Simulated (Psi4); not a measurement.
rhenium atom (Re), sextet (core potentials on Re).

Here is a job for Psi4.
```
memory 2 GB

molecule mol {
0 6
  Re    0.000000    0.000000    0.000000
}

set basis def2-tzvp
set reference uks

energy('tpss')
print_variables()
```

Give the number of basis functions at the level TPSS/def2-TZVP.

40

What is the computed <S^2> (TPSS/def2-TZVP)?

8.767

What total energy does TPSS/def2-TZVP give?

-78.1643 Eh

These values belong to the state on which the SCF converged, which isn't shown to be the lowest.
